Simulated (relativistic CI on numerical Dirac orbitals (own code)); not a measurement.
**Sensitivity of the levels of Rf²⁰⁺ to α and to the nuclear radius**

Calculated at this level of theory: Dirac-Coulomb-Breit CI, orbitals from a KLI potential per configuration, derivatives by finite differences, unscaled Slater integrals, QED left out (own radial code, finite nucleus).

Configuration list (outside the closed core [Xe] 4f14 5d10): 5f⁴6s², 5f⁶, 5f⁵6s, 5f³6s²7s, 5f²6s²7s². The list is cut by size and lacks configurations that can hold low levels.

With x = (α/α₀)² − 1 an excitation energy changes as ω = ω₀ + qx; K = 2q/ω₀ is the relative enhancement. Terms are leading LS components, so labels can repeat. The field-shift factor is F = δν/δ⟨r²⟩ for the transition from the lowest level.

Lowest level 5f⁴6s² ⁵I4.

```
     Level  ω₀ (cm⁻¹)  q (cm⁻¹)  F (GHz/fm²)
5f⁴6s² ³F2    21478.6     -4487       -0.463
5f⁴6s² ⁵I5    22178.6     23990         14.5
5f⁴6s² ⁵I6    35723.7     29830         19.1
5f⁴6s² ³G4    37312.6     17380         12.6
5f⁴6s² ⁵F1    38450.2     21350         14.8
5f⁴6s² ³K7    42280.7     26300         18.1
5f⁴6s² ⁵F3    44320.5     21740         15.2
5f⁴6s² ⁵G2    45617.0     20940         15.1
5f⁴6s² ³K8    46509.9     23310         17.1
5f⁴6s² ⁵G3    47698.2     21280         15.1
5f⁴6s² ⁵S2    50031.6     25020         17.3
5f⁴6s² ³G5    57104.0     26470           19
5f⁴6s² ³P0    57656.6     576.8        -2.17
5f⁴6s² ³K6    59355.3     41640         27.4
5f⁴6s² ⁵F4    63705.6     35390         23.3
5f⁴6s² ⁵I7    64555.3     47240         30.3
5f⁴6s² ⁵I8    69398.7     48480         31.4
5f⁴6s² ⁵G4    73128.0     44460         28.9
5f⁴6s² ⁵F2    74742.6     45270         29.9
5f⁴6s² ³G3    75759.6     46090         30.7
5f⁴6s² ⁵D1    75861.0     24560         14.8
5f⁴6s² ⁵G5    77434.2     41910         27.6
5f⁴6s² ³F4    77674.5     27160         20.6
```

At this charge energies of transitions that change n are usually good to better than 1 %, and those within a shell (Δn = 0) to a few per cent. Terms inside the open d or f shell come out 10 to 20 % too wide with unscaled integrals.

Problem. Which transition from the lowest level has the largest |K|?

Solution. 5f⁴6s² ⁵I5 at 22178.6 cm⁻¹, K = 2.16.
